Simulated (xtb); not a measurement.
xtb input:

```bash
xtb mol.xyz --gfn 1 --sp --chrg -1 --uhf 0
```
mol.xyz:
```
12

C     -0.94461771    -1.03718180    -0.47476677
C      0.28788757    -0.14705436    -0.42536713
C      1.56564404    -0.89216934    -0.07854909
C      0.10831591     1.12344988     0.59998701
O     -1.05023253     1.54357915     0.61993745
H     -1.03375640    -1.61152591     0.45612227
H     -1.83191448    -0.39926280    -0.54856229
H     -0.94781209    -1.75645654    -1.30441772
H      0.41731222     0.35589477    -1.39677108
H      1.84867874    -1.65530132    -0.81481442
H      2.38701403    -0.17482177     0.02710706
H      1.45895947    -1.38942603     0.89401246
```

Question: What final total energy does it print?

Answer: -17.05680 Eh (GFN1-xTB).

It need not be the lowest isomer of its formula. Whether it binds its extra electron was not tested at this geometry.
